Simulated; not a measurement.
Reactions of `CC([SiH3])=S`.

Computed with an electronic-structure code on PBE0-D4/def2-TZVP structures; ΔE is electronic, products minus reactants. CCSD(T)/CBS adds triple-zeta CCSD(T) − MP2 to the extrapolated MP2 energy (def2 sets, frozen cores). This one scheme is used for every species, atoms too. Functionals use def2-TZVPP. Open shells (•) are unrestricted, without spin–orbit coupling. Spin–orbit coupling would lower the free atoms: a little for C, S, Si. For As, Ga outer-core shells are correlated without core-valence functions, so the limit isn't a true one: a few kJ/mol of doubt a bond, and 10 to 20 or more in all where bonds break to atoms. Scalar relativity is left out up to krypton. One conformer a species, not always the lowest.

| reaction | MP2/CBS(def2) (kJ/mol) | CCSD/CBS(def2) (kJ/mol) | B2PLYP (kJ/mol) | r2SCAN-D4 (kJ/mol) | CCSD(T)/CBS(def2) (kJ/mol) |
| --- | --- | --- | --- | --- | --- |
| `CC([SiH3])=S` + `O[AsH2]` → `O[AsH][SiH3]` + `CC=S` | -27 | -31 | -31 | -33 | -29 |
| `CC([SiH3])=S` → 2 C• + 6 H• + S• + Si• | 3521 | 3438 | 3450 | 3501 | 3492 |
| `CC([SiH3])=S` + `[OH][Ga]([OH])[OH]` → `[OH][Ga]([OH])[O][SiH3]` + `CC=S` | -104 | -110 | -111 | -104 | -105 |
| `CC([SiH3])=S` → `[SiH3]C=S` + `[CH2]` (triplet) | 474 | 444 | 448 | 440 | 457 |
| `CC([SiH3])=S` → `CC[Si]S` | -52 | -62 | -54 | -56 | -58 |

Largest T1 diagnostic: 0.016, for `CC=S`.

Wall-clock times of runs on species here (3 to 10 atoms): PBE0-D4/def2-TZVPP single point (9 runs), 0.5 to 7 s each; PBE0-D4/def2-TZVP vibrational analysis (8 runs), 1.9 s to 6.8 min each. They ran on 2 to 4 threads of various AMD EPYC, Arm Neoverse and Intel Xeon processors (where recorded). Some hosts were shared, and the program was a development build.
